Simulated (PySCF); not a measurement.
**Unknown compound**

An unknown has the formula C$_{5}$H$_{12}$OSSi. Its calculated NMR data are:

1H NMR (500 MHz, computed): δ 4.88 (m, 1H), 4.07 (m, 2H), 3.49 (m, 2H), 1.89 (s, 3H), 0.97 (m, 2H), 0.51 (m, 2H).

13C{1H} NMR (computed): δ 67.2 (CH2), 13.0 (CH2), 12.8 (CH3).

All values are calculated (PySCF 2.14.0 with density-fitted response routines): structure optimised with PBE0-D3(BJ)/def2-SVP, shielding tensors at PBE0/pcSseg-1 (GIAO). One conformer, gas phase, non-relativistic Hamiltonian, rapidly exchanging positions averaged.

Referencing at the same level of theory: 1H (31.27 ppm), 13C (184.41 ppm) vs TMS.

Problem. What is the structure?

Solution. 
1. Rings plus π bonds: 1.
2. 3 carbon signals for 5 carbons: some carbons are equivalent by symmetry or fast rotation.
3. Carbon types of the structure: 4 × CH2, 1 × CH3, leaving 1 H on heteroatoms.
4. δC 67.2: sp3 CH2 bonded to O; deshielded by the electronegative neighbour.
5. δC 13.0: sp3 CH2 bonded to Si.
6. δC 12.8: methyl carbon bonded to S.
7. δH 4.88: hydrogen on a silicon bonded to 2 C, S, in a 6-membered ring.
8. δH 4.07, 3.49: hydrogen on an sp3 CH2 bonded to O; its carbon carries O, which withdraws density.
9. δH 1.89: hydrogen on a methyl carbon bonded to S.
10. δH 0.97, 0.51: hydrogen on an sp3 CH2 bonded to Si.

These data were computed for `InChI=1S/C5H12OSSi/c1-7-8-4-2-6-3-5-8/h8H,2-5H2,1H3`.

This is the structure that produced the data.

Shifts are as computed. Against solution values, carbons near 30 ppm lie about +2 ppm off and those near 130 ppm about +5 ppm. Of 1211 compounds with measured shifts, 218 miss one by over three times the rms of a fit or turn the order of signals round; such compounds aren't used in these exercises. No couplings were computed; multiplicities are counted from neighbouring protons, with m where these are inequivalent, close in shift, in a saturated or five-membered ring or joined by F or P, and br s for small geminal =CH2 splittings.

Run time: the PBE0/pcSseg-1 NMR shielding run behind this (20 atoms in its input) took 66 s on one thread of Arm Neoverse N1, with a peak memory of 0.98 GiB. The host was shared with other jobs.
